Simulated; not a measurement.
Results of a calculation; reference values are marked as such.
Species: the francium ion Fr47+. Configuration: [Kr] 4d4. Level of theory: scalar-relativistic Kohn-Sham, PBEsol, spin-polarised, spherical densities, finite nucleus; open shells are filled with parallel spins first (spin-orbit coupling, left out, can overturn this in heavy ions); Fermi nuclear charge, rms radius 5.6951 fm (a radial shooting solver on a logarithmic mesh with Libxc functionals).

Unscreened Slater integrals over Kohn-Sham orbitals (hartree). They are taken over the spin-up orbitals.

integral,value
"F0(4d,4d)",2.6887
"F2(4d,4d)",1.3681
"F4(4d,4d)",0.93340
"F0(4d,4p)",2.6756
"F2(4d,4p)",1.3671
"G1(4d,4p)",1.6928
"G3(4d,4p)",1.0877
"F0(4d,4s)",2.7300
"G2(4d,4s)",1.3590
"F0(4d,3d)",3.4378
"F2(4d,3d)",1.0320
"F4(4d,3d)",0.52177
"G0(4d,3d)",0.32511
"G2(4d,3d)",0.41906
"G4(4d,3d)",0.33178
"F0(4p,4p)",2.6711
"F2(4p,4p)",1.3877
"F0(4p,4s)",2.7234
"G1(4p,4s)",1.8298
"F0(4p,3d)",3.3834
"F2(4p,3d)",0.97882
"G1(4p,3d)",0.31550
"G3(4p,3d)",0.32039
"F0(4s,4s)",2.7814
"F0(4s,3d)",3.4815
"G2(4s,3d)",0.33545
"F0(3d,3d)",6.2010
"F2(3d,3d)",3.1752
"F4(3d,3d)",2.0466

Derived for the open shells (J is the average intra-shell exchange parameter used in DFT+U). 4d: Racah B = F2/49 - 5 F4/441 = 0.01734 hartree, C = 35 F4/441 = 0.07408 hartree, C/B = 4.27, F4/F2 = 0.682, J = (F2 + F4)/14 = 0.1644 hartree.

The run behind this took 0.19 s of wall time on one thread (processor not recorded).
